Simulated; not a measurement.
Cost and result up the ladder for C18H24, a nanocrystal cut from hexagonal diamond (42 atoms). Total charge 0; singlet. Geometry: r2SCAN-D4/def2-SVP.

Cartesian coordinates in Å:
```
C 1.9130 -0.6631 2.2235
C 0.5029 -0.8758 2.8326
C 1.7823 -0.2113 0.7661
C 1.0319 -1.2739 -0.0532
C -0.5654 -0.5638 1.7806
C -0.3968 -1.4883 0.5640
C 0.8883 -0.8401 -1.5210
C 0.1381 -1.9118 -2.3171
C -1.4596 -1.1922 -0.5065
C -1.2725 -2.1226 -1.7083
C 0.9953 1.1070 0.6887
C -0.4332 0.8925 1.3062
C 0.8511 1.5798 -0.7669
C 0.1157 0.4883 -1.5615
C -1.4966 1.2276 0.2479
C -1.3129 0.2742 -0.9440
C 0.0641 2.8924 -0.8205
C -1.3457 2.6810 -0.2104
H 2.5061 -1.5925 2.2676
H 2.4785 0.0943 2.7927
H 0.3779 -1.9138 3.1852
H 0.3513 -0.2277 3.7126
H 2.7859 -0.0594 0.3280
H 1.6025 -2.2200 -0.0161
H -1.5726 -0.7135 2.2114
H -0.5086 -2.5368 0.8959
H 1.8945 -0.6862 -1.9525
H 0.7176 -2.8507 -2.3044
H 0.0694 -1.6026 -3.3740
H -2.4641 -1.3400 -0.0690
H -1.4113 -3.1691 -1.3873
H -2.0588 -1.9192 -2.4552
H 1.5395 1.8802 1.2615
H -0.5713 1.5632 2.1741
H 1.8575 1.7264 -1.2007
H 0.0246 0.8148 -2.6137
H -2.5010 1.0727 0.6831
H -2.0864 0.4985 -1.7013
H 0.6176 3.6745 -0.2733
H -0.0063 3.2350 -1.8670
H -1.5092 3.3549 0.6479
H -2.1334 2.9171 -0.9460
```

The program on 2 threads of AMD EPYC 7R13 on a shared host and a share (18 GiB) of an NVIDIA H100 80GB HBM3. Times are rough, and most runs start from the orbitals of an earlier one. ωB97M-V/def2-TZVP serves as the yardstick here, not as an exact answer. Differences are given only for rows in sets of like size (and for xTB, whose basis is part of the method), since another set adds its own error. Binding counts from free atoms at the same level (C triplet, H doublet; other spins of the atoms weren't run), without zero-point energy or a counterpoise term.

B3LYP takes the VWN-RPA correlation. Correlated methods freeze 18 core orbitals. The rows differ in basis, and correlated rows in double-zeta sets carry the largest basis error. Single mean-field runs in def2-TZVP are fitted with def2-universal-jkfit.

Correlated methods converge slowly with the basis, most of all in double-zeta sets.

```tsv
level	functions	binding energy per atom (eV)	difference from ωB97M-V/def2-TZVP (eV)
PBE0-D4/def2-SVP	372	4.84	–
PBE-D4/def2-TZVP (with forces)	702	4.82	0.12
BHLYP-D4/def2-TZVP	702	4.57	-0.14
MP2/def2-SVP	372	4.63	–
CAM-B3LYP-D4/def2-TZVP	702	4.70	0.00
HF/6-31G	210	3.36	–
ωB97M-V/def2-TZVP	702	4.70	0.00
PBE-D4/def2-SVP	372	4.90	–
B3LYP-D4/6-31G	210	4.62	–
r2SCAN-D4/def2-TZVP (with forces)	702	4.71	0.00
PBE0-D4/def2-TZVP	702	4.77	0.06
```

Estimate how long each takes.

HF/6-31G 3.1 s; BHLYP-D4/def2-TZVP 6.5 s; MP2/def2-SVP 7 s; PBE-D4/def2-SVP 7 s; PBE0-D4/def2-SVP 7.5 s; PBE0-D4/def2-TZVP 7.5 s; B3LYP-D4/6-31G 8.5 s; CAM-B3LYP-D4/def2-TZVP 11 s; PBE-D4/def2-TZVP (with forces) 13 s; r2SCAN-D4/def2-TZVP (with forces) 14 s; ωB97M-V/def2-TZVP 14 s. On shared hardware such times vary by a factor of up to 3.
